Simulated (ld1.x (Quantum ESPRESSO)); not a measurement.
## PBEsol PAW dataset for Pa, scalar-relativistic all-electron reference.

```json
{
 "Element": "Pa (Z = 91)",
 "Generator": "ld1.x (Quantum ESPRESSO) 7.5",
 "Type": "PAW",
 "Functional": "PBEsol",
 "Relativity": "scalar-relativistic",
 "Frozen core": "[Xe] 4f14 5d10",
 "Valence charge": "13",
 "Reference configuration": "5f2 6s2 6p6 6d1 7s2 7p0",
 "Partial waves": "6s (bound): rcut 1.95, rcutus 2.55 bohr; 7s (bound): rcut 1.95, rcutus 2.55 bohr; 6p (bound): rcut 3.05, rcutus 3.35 bohr; 7p (bound, empty): rcut 3.05, rcutus 3.35 bohr; 6d (bound): rcut 2.55, rcutus 3.15 bohr; 6d channel at 2.05 Ry: rcut 2.55, rcutus 3.15 bohr; 5f (bound): rcut 1.25, rcutus 1.70 bohr; 5f channel at 1 Ry: rcut 1.25, rcutus 1.70 bohr",
 "Local potential": "all-electron potential smoothed inside 2.75 bohr (lloc = -1)",
 "Core correction": "Bessel-smoothed model core inside 1.25 bohr",
 "Augmentation charge": "BESSEL, radius 1.15 bohr"
}
```

All-electron outer shells of the reference configuration (PBEsol, scalar-relativistic, ld1.x):

```json
{"shell": "5p", "level (eV)": "-196.84", "outermost node (bohr)": "0.41", "outermost maximum (bohr)": "0.71"}
{"shell": "5d", "level (eV)": "-93.07", "outermost node (bohr)": "0.43", "outermost maximum (bohr)": "0.82"}
{"shell": "6s", "level (eV)": "-45.73", "outermost node (bohr)": "0.80", "outermost maximum (bohr)": "1.39"}
{"shell": "6p", "level (eV)": "-22.42", "outermost node (bohr)": "0.91", "outermost maximum (bohr)": "1.65"}
{"shell": "7s", "level (eV)": "-4.19", "outermost node (bohr)": "1.79", "outermost maximum (bohr)": "3.54"}
{"shell": "6d", "level (eV)": "-2.39", "outermost node (bohr)": "1.10", "outermost maximum (bohr)": "2.46"}
{"shell": "5f", "level (eV)": "-2.37", "outermost node (bohr)": "0.45", "outermost maximum (bohr)": "1.11"}
{"shell": "7p", "level (eV)": "-1.14", "outermost node (bohr)": "2.27", "outermost maximum (bohr)": "4.96"}
```

Results:

| Property | Result |
| --- | --- |
| Configuration tests | test run stopped at test 3 of 7 (negative rho) |
| Lowest eigenvalue of the overlap operator | -0.28 (p channel); it is negative, so in a basis up to 400 Ry S is not positive definite and the file is unfit for use |

The ghost test of this file was not conclusive. Its overlap operator is not positive definite in a basis up to 400 Ry (lowest eigenvalue p -0.28), so the file is unfit for use: the generalised eigenproblem breaks down once the basis is large enough, and its test numbers describe a broken file.

Generation and tests took about 1.9 s on one core of a shared server CPU.
